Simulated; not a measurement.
Species: In III. Configuration: [Ar] 3d10 4s2 4p5.5 4d10 5s1 4f0.5 (fractional occupations, a model configuration).

All-electron calculation, Dirac Kohn-Sham, PBE, spin-unpolarised, spherical densities, finite nucleus; open shells are shared between the two j in proportion to 2j + 1; Fermi nuclear charge, rms radius 4.6156 fm. Program: a radial shooting solver on a logarithmic mesh with Libxc functionals.

Energy parts (eV):
total: -160014.695
kinetic: 168130.407
electron-nucleus: -387164.505
Hartree: 63349.076
exchange-correlation: -4329.674

Orbitals (lengths in bohr, moments of r in powers of bohr; <r^-3> diverges for s and p1/2):
| orbital | occ. | eigenvalue (eV) | <r^-3> | <1/r> |
|---|---|---|---|---|
| 1s1/2 | 2 | -27761.84 | - | 51.86 |
| 2s1/2 | 2 | -4177.475 | - | 12.00 |
| 2p1/2 | 2 | -3897.619 | - | 11.98 |
| 2p3/2 | 4 | -3686.716 | 4019 | 11.19 |
| 3s1/2 | 2 | -813.5061 | - | 4.228 |
| 3p1/2 | 2 | -700.5310 | - | 4.135 |
| 3p3/2 | 4 | -662.4298 | 739.6 | 3.943 |
| 3d3/2 | 4 | -462.5884 | 115.4 | 3.785 |
| 3d5/2 | 6 | -454.7819 | 108.0 | 3.735 |
| 4s1/2 | 2 | -144.3147 | - | 1.648 |
| 4p1/2 | 1.83333 | -107.2840 | - | 1.531 |
| 4p3/2 | 3.66667 | -100.5563 | 130.6 | 1.470 |
| 4d3/2 | 4 | -42.9152 | 13.83 | 1.180 |
| 4d5/2 | 6 | -42.0034 | 12.81 | 1.165 |
| 4f5/2 | 0.214286 | -5.6105 | 0.02071 | 0.1986 |
| 4f7/2 | 0.285714 | -5.6100 | 0.02059 | 0.1985 |
| 5s1/2 | 1 | -26.8668 | - | 0.5733 |

The highest occupied level is 4f7/2 at -5.610 eV. The electron density at the nucleus is 1.748e+05 e/bohr^3. The density falls to 0.001 e/bohr^3 at r = 3.67 bohr. Summed over all electrons, <r^2> = 50.57 bohr^2, which gives a Langevin (diamagnetic) susceptibility term of -40.1 x 10^-6 cm^3/mol.

The calculation behind this took 0.13 s of wall time on one thread (processor not recorded).
